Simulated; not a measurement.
All-electron atom: Md XII in [Rn] 5f4. Calculated with a radial shooting solver on a logarithmic mesh with Libxc functionals: Dirac Kohn-Sham, exchange-only PBE, spin-unpolarised, spherical densities, finite nucleus; open shells fill j = l - 1/2 first; Fermi nuclear charge, rms radius 5.89 fm (estimated from 0.836 A^(1/3) + 0.57 fm).

X-ray form factor f0, the Fourier transform of the density (f0(0) = 90):

sin(theta)/lambda (1/angstrom),f0 (electrons)
0.05,89.469
0.1,87.927
0.15,85.510
0.2,82.421
0.25,78.889
0.3,75.140
0.4,67.706
0.5,61.058
0.6,55.433
0.8,46.611
1,39.865
1.25,33.347
1.5,28.272
2,20.767

Run time: the calculation behind this needed 0.23 s of wall time on one thread (processor not recorded).
